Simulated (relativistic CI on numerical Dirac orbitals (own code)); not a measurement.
**Radial parameters of Fl⁴⁰⁺**

Calculated at this level of theory: Dirac-Coulomb-Breit CI, KLI orbitals optimised for each configuration, model QED, unscaled Slater integrals (own radial code, finite nucleus).

Slater integrals F^k, G^k are unscaled and averaged over j, outside the closed core [Kr] 4d10 4f14; ζ comes from projecting the Hamiltonian with its Breit term on Σ l·s of the shell.

- 5s²5p⁶5d⁶: F^2(5d,5d) = 202450, F^4(5d,5d) = 140400, ζ(5d) = 140350 cm⁻¹; <r>(5d) = 0.5094, <r^2>(5d) = 0.2922 (bohr units).
- 5s²5p⁶5d⁵5f: F^2(5d,5d) = 202460, F^4(5d,5d) = 140400, ζ(5d) = 140570, F^2(5d,5f) = 195380, F^4(5d,5f) = 134130, G^1(5d,5f) = 239560, G^3(5d,5f) = 155400, G^5(5d,5f) = 114360, ζ(5f) = 26574 cm⁻¹; <r>(5d) = 0.5093, <r^2>(5d) = 0.2922, <r>(5f) = 0.531, <r^2>(5f) = 0.3199 (bohr units).
- 5s²5p⁵5d⁷: ζ(5p) = 1.4956e+06, F^2(5d,5d) = 202530, F^4(5d,5d) = 140450, F^2(5p,5d) = 207860, G^1(5p,5d) = 252320, G^3(5p,5d) = 161870, ζ(5d) = 140890 cm⁻¹; <r>(5p) = 0.4676, <r^2>(5p) = 0.246, <r>(5d) = 0.5091, <r^2>(5d) = 0.292 (bohr units).

**Question.** Give the Racah parameters of the d shell in 5s²5p⁶5d⁶.

**Answer.** B = F²/49 − 5F⁴/441 = 2540 cm⁻¹ and C = 35F⁴/441 = 11143 cm⁻¹.

Averages of the first 10 configurations, taken without configuration mixing, which lowers the lowest level and can move excited configurations by several eV; other configurations of the list can lie among them:

```json
{"Configuration": "5s²5p⁶5d⁶", "Parity": "even", "States": "210", "Average energy above the lowest level (eV)": "73.5"}
{"Configuration": "5s²5p⁶5d⁵5f", "Parity": "odd", "States": "3528", "Average energy above the lowest level (eV)": "316.8"}
{"Configuration": "5s²5p⁵5d⁷", "Parity": "odd", "States": "720", "Average energy above the lowest level (eV)": "376.6"}
{"Configuration": "5s²5p⁴5d⁸", "Parity": "even", "States": "675", "Average energy above the lowest level (eV)": "682.5"}
{"Configuration": "5s²5p⁶5d⁵5g", "Parity": "even", "States": "4536", "Average energy above the lowest level (eV)": "545.1"}
{"Configuration": "5s²5p⁶5d⁵6s", "Parity": "even", "States": "504", "Average energy above the lowest level (eV)": "373.0"}
{"Configuration": "5s5p⁶5d⁷", "Parity": "even", "States": "240", "Average energy above the lowest level (eV)": "685.9"}
{"Configuration": "5s²5p⁶5d⁴5f6s", "Parity": "odd", "States": "5880", "Average energy above the lowest level (eV)": "617.5"}
{"Configuration": "5s²5p⁶5d⁵6p", "Parity": "odd", "States": "1512", "Average energy above the lowest level (eV)": "510.5"}
{"Configuration": "5s²5p⁶5d⁴6s²", "Parity": "even", "States": "210", "Average energy above the lowest level (eV)": "676.7"}
```

Run time: the run behind this took 2.7 s (wall time) on one thread (processor not recorded).
